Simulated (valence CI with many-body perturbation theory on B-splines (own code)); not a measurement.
## Which ion has this spectrum?

A relativistic CI+MBPT calculation for an atom or ion with 13 electrons gives these levels (Ry):

| J | Parity | E | g |
| --- | --- | --- | --- |
| 1/2 | odd | 0.00 | 0.62 |
| 1/2 | even | 22.03 | 1.99 |
| 3/2 | odd | 147.14 | 1.30 |
| 3/2 | even | 165.36 | 1.57 |
| 5/2 | even | 167.53 | 1.30 |
| 3/2 | even | 169.11 | 0.96 |
| 1/2 | even | 170.99 | 1.30 |
| 3/2 | even | 174.63 | 0.84 |
| 3/2 | odd | 189.00 | 0.58 |
| 5/2 | odd | 191.34 | 0.99 |
| 3/2 | odd | 191.60 | 1.16 |
| 1/2 | odd | 194.73 | 0.41 |
| 3/2 | odd | 196.46 | 1.25 |
| 5/2 | even | 201.51 | 1.17 |

The energies are calculated, and their last digits are not significant.

(1) Which is it?
A. Sg93+
B. Rf91+
C. Bh94+
D. Db92+

Results:

(1) B. Rf91+, ground level (3s^2 3p1/2) J=1/2.

Cost: the calculation behind this needed 98 s of wall time on one thread of Arm Neoverse V1. The host was shared with other jobs, which can slow a run.
